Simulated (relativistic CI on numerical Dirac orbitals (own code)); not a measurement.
## Judd-Ofelt analysis for Md5+

Computed by Dirac-Coulomb-Breit CI, separate exchange-only KLI orbitals for each configuration, model QED (radiative potential, 1s self-energy scaled to tabulated hydrogen-like ionisation energies), valence Slater integrals scaled by 0.75 (own radial code, finite nucleus).

Configuration 5f10 alone, in intermediate coupling. Take Ω₂ = 4.98, Ω₄ = 3.58, Ω₆ = 0.63 (10⁻²⁰ cm²) and refractive index n = 1.55 as given. A_ED = 64π⁴e²ν³ n(n² + 2)²/[27h(2J + 1)] Σ Ω_λ |U^λ|², in Gaussian units with ν in cm⁻¹, and A_MD is n³ times the free-ion magnetic-dipole rate; a dash marks a rate that is forbidden or under 2 % of the level's free-ion decay.

Emitting level 3F_4 at 19971 cm⁻¹ (radiative decay alone: multiphonon quenching in a host is left out, and the level can lie too high or too low):

```tsv
To	ν (cm⁻¹)	U² squared	U⁴ squared	U⁶ squared	Free-ion A(M1) (s⁻¹)
5I_8	19971	0.0000	0.6049	0.4222	-
3G_5	8373	0.7731	0.0056	0.4615	0.0742
3D_2	6164	0.1501	0.5981	0.1018	-
5I_7	5101	0.0000	0.0590	0.0054	-
3H_6	4079	0.1242	0.0357	0.0976	-
```

Give the rates, branching ratios and the radiative lifetime.

The rates are:

| To | λ (nm) | A_ED (s⁻¹) | A_MD (s⁻¹) | β (%) |
| --- | --- | --- | --- | --- |
| 5I_8 | 501 | 5200 | 0 | 85.8 |
| 3G_5 | 1194 | 655 | 0.276 | 10.8 |
| 3D_2 | 1622 | 186 | 0 | 3.1 |
| 5I_7 | 1960 | 7.64 | 0 | 0.1 |
| 3H_6 | 2452 | 14.7 | 0 | 0.2 |

τ_rad = 1.65e-04 s. Computed level positions enter as ν³, so measured ones would change the rates. For the strongest line (501 nm) and an assumed effective width Δλ = 7.5 nm (300 cm⁻¹), the Füchtbauer-Ladenburg formula σ = λ⁴A/(8πcn²Δλ) gives a peak emission cross-section of 2.4 × 10⁻²⁰ cm². The line to 3G_5 has a large U² element and is therefore hypersensitive to the surroundings through Ω₂.

Cost: the calculation behind this took 0.19 s on one thread (processor not recorded).
